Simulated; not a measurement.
`[CH3][Mo](=[O])([F])=[S]` + NH₃ → `[NH2][Mo](=[O])([F])=[S]` + CH₄  (ligand exchange at a Mo–C bond)

Calculated with an electronic-structure code (gas phase, PBE0-D4/def2-TZVP geometries, no zero-point term in ΔE). CCSD(T)/CBS adds triple-zeta CCSD(T) − MP2 to the extrapolated MP2 energy (def2 sets, frozen cores). This one scheme is used for every species. DFT in def2-TZVPP. HSE06 is defined as in plane-wave codes. def2 core potentials past Kr. For Mo outer-core shells are correlated without core-valence functions, which leaves a few kJ/mol of doubt a bond. Each species was taken in one conformer, which may not be the lowest.

`[CH3][Mo](=[O])([F])=[S]`:

```xyz
8

C     0.689    0.701   -0.502
Mo   -0.617   -0.563    0.520
O    -2.030    0.310    0.623
F     0.109   -1.047    2.142
S    -0.904   -2.177   -0.795
H     0.275    1.023   -1.458
H     0.844    1.575    0.140
H     1.633    0.177   -0.670
```

NH₃:

Cartesian coordinates in Å:
```
N 0.045 -0.258 -0.105
H -0.874 -0.176 0.313
H 0.719 -0.023 0.612
H 0.110 0.457 -0.819
```

`[NH2][Mo](=[O])([F])=[S]`:

```xyz
7

N     0.382   -0.880   -0.700
Mo   -0.280    0.573    0.340
O     0.542    1.943   -0.136
F    -2.096    0.785    0.062
S     0.100    0.142    2.369
H     0.877   -0.735   -1.569
H     0.476   -1.827   -0.365
```

CH₄:

Z-matrix (Å, degrees):
```
C
H 1 1.090
H 1 1.090 2 109.5
H 1 1.090 2 109.5 3 -120.0
H 1 1.090 2 109.5 3 120.0
```

Task: Is it downhill or uphill in electronic energy at CCSD(T)/CBS, and by how much? (Estimate.)

Result: The calculation gave: Downhill: ΔE = -80.4 kJ/mol.

Task: What do these levels give: B97M-V, HSE06-D4, r2SCAN, BHLYP, CAM-B3LYP, LC-ωPBE? (An estimate is asked.)

Result: Computed: B97M-V -92.3, HSE06-D4 -86.4, r2SCAN -93.0, BHLYP -88.1, CAM-B3LYP -92.4, LC-ωPBE -87.6 kJ/mol.

Largest T1 diagnostic among the species: 0.025, so the coupled-cluster value is less sure than usual.

From PBE to PBE0 (25 % exact exchange), in def2-TZVPP and without D4, ΔE moves by +3.9 kJ/mol. Leaving LDA and LC-ωPBE aside and taking each functional with its dispersion term where it has one, the values, not all of them listed here, spread over 11.0 kJ/mol, from BLYP-D4 to ωB97M-V. LDA lies −3.6 kJ/mol from PBE without D4. At CCSD(T), def2-SVP lies −16.2 kJ/mol from the extrapolated value and def2-TZVPP −1.5 kJ/mol.

Wall times of runs on species here (4 to 8 atoms): BLYP-D4/def2-TZVPP single point (4 runs), 0.25 to 2.5 s each; LC-wPBE/def2-TZVPP single point (3 runs), 0.75 to 3.7 s each; CCSD(T)/def2-SVP single point (4 runs), 0.2 to 10 s each; wB97M-V/def2-TZVPP single point (4 runs), 0.9 to 15 s each; PBE0-D4/def2-TZVP relaxation (4 runs), 0.85 to 25 s each; CCSD(T)/def2-TZVPP single point (4 runs), 0.55 s to 3.6 min each. They ran on 2 to 4 threads of various AMD EPYC and Arm Neoverse processors (where recorded). Some hosts were shared, so the times are rough. The program was a development build.
